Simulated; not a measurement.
Consider the ligand exchange at the Si–Se bond: `[SiH3]C[Se][SiH3]` + `C1[SiH2][AsH]1` → `[SiH3][As]1C[SiH2]1` + `[SiH3]C[SeH]`.

Gas-phase electronic energies from the program, PBE0-D4/def2-TZVP geometries. CBS: MP2 limit from def2 TZ/QZ plus the TZ coupled-cluster correction, frozen cores. DFT in def2-TZVPP. B3LYP here is the variant with VWN-RPA as its local correlation; programs differ in this. For As, Se outer-core shells are correlated without core-valence functions, which leaves a few kJ/mol of doubt a bond. Scalar relativity is left out up to krypton. Each species was taken in one conformer, which may not be the lowest.

| level | ΔE (kJ/mol) |
| --- | --- |
| PBE-D4 | 14.8 |
| PBE0-D4 | 15.7 |
| B3LYP-D4 | 19.4 |
| ωB97M-V | 18.0 |
| r2SCAN | 17.8 |
| CCSD/def2-TZVPP | 17.8 |
| HF/def2-QZVPP | 26.3 |
| SCS-MP2/def2-QZVPP | 18.3 |

Task: What does CCSD(T)/CBS give? (An estimate is asked.)

Result: the program gave: +17.8 kJ/mol. The listed levels differ from it by -3.0, -2.1, 1.6, 0.2, 0.0, 0.0, 8.5, 0.5 kJ/mol.

Largest T1 diagnostic among the species: 0.012.

In def2-TZVPP, CCSD(T) changes the Hartree–Fock value by −9.7 kJ/mol (the triples alone add −1.6 kJ/mol) and MP2 changes it by −10.9 kJ/mol.

CCSD(T)/CBS has its own doubt, a few kJ/mol and more with outer-core shells, so smaller differences from it don't rank the levels.

Wall-clock times of runs on species here (8 to 12 atoms): PBE-D4/def2-TZVPP single point (4 runs), 2.2 to 3.3 s each; B97M-V/def2-TZVPP single point (3 runs), 9 to 14 s each; MP2/def2-QZVPP single point (4 runs), 17 to 32 s each; PBE0-D4/def2-TZVP vibrational analysis (3 runs), 96 s to 2.7 min each. They ran on 2 to 4 threads of various AMD EPYC and Arm Neoverse processors. The hosts were shared with other jobs. The program was a development build.
